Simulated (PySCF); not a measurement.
## Unknown compound

Molecular formula: C₈H₁₂. Simulated spectra:

¹H NMR (500 MHz, computed): δ 6.54 (m, 1H), 5.39 (m, 1H), 5.36 (m, 1H), 5.26 (m, 1H), 5.22 (m, 1H), 3.33 (m, 1H), 2.31 (m, 2H), 2.05 (m, 1H), 2.04 (m, 2H), 1.78 (m, 1H).

¹³C{¹H} NMR (computed): δ 160.3 (C), 146.0 (CH), 121.2 (CH2), 120.8 (CH2), 37.0 (CH), 28.6 (CH2, 2C), 18.0 (CH2).

PySCF 2.14.0 with density-fitted response routines calculation with geometry: GFN2-xTB and PBE0/pcSseg-1 with gauge-including orbitals; no solvent, a single conformation, rapidly exchanging positions averaged, relativity neglected.

Referencing at the same level of theory: ¹H (σ = 31.72 ppm), ¹³C (σ = 186.93 ppm) against TMS.

Question: Choose the structure that fits.
A. C=C/C=C\C/C=C/C
B. C=CC(=C)C1CCC1
C. C=CC(=C)C=C(C)C
D. CC(C)C1=CCC=C1
E. C=C/C=C/C1CCC1

Answer: B. 

1. The formula gives 3 degrees of unsaturation (1 ring in the answer).
2. 7 carbon signals for 8 carbons: some carbons are equivalent by symmetry or fast rotation.
3. Carbon types of the structure: 1 × C, 2 × CH, 5 × CH2, which accounts for all hydrogens.
4. δC 160.3: fully substituted alkene carbon; an sp2 carbon of a C=C bond.
5. δC 146.0: alkene CH; an sp2 carbon of a C=C bond.
6. δC 121.2, 120.8: terminal =CH2 carbon; as expected for a trigonal carbon in a double bond.
7. δC 28.6, 18.0: sp3 CH2 in a ring; aliphatic region, no heteroatom directly attached.
8. δH 5.39, 5.36, 5.26, 5.22: hydrogen on a terminal =CH2 carbon; a vinylic proton, deshielded by the sp2 carbon and the C=C anisotropy.

The others: C=C/C=C/C1CCC1 has carbons computed at 150.7, 145.8, 137.0, 122.4, 40.0, 28.8, 17.1, with a different DEPT pattern; CC(C)C1=CCC=C1 would give 6 signals for carbon-bound and other non-exchanging H, not 10; C=C/C=C\C/C=C/C would give 8 carbon signals, not 7; C=CC(=C)C=C(C)C would give 8 carbon signals, not 7.

Shifts are as computed. Against solution values, carbons near 30 ppm lie about +3 ppm off and those near 130 ppm about +5 ppm. Of 1211 compounds with measured shifts, 218 miss one by over three times the rms of a fit or turn the order of signals round; such compounds aren't used in these exercises. No couplings were computed; multiplicities are counted from neighbouring protons, with m where these are inequivalent, close in shift, in a saturated or five-membered ring or joined by F or P, and br s for small geminal =CH2 splittings.

Cost: 5 timed runs behind this (PBE0/pcSseg-1 NMR shielding; inputs of 20 atoms) took 24 to 57 s of wall time each (median 28 s), on one thread of AMD EPYC 7B13 (where recorded). Some hosts were shared with other jobs.
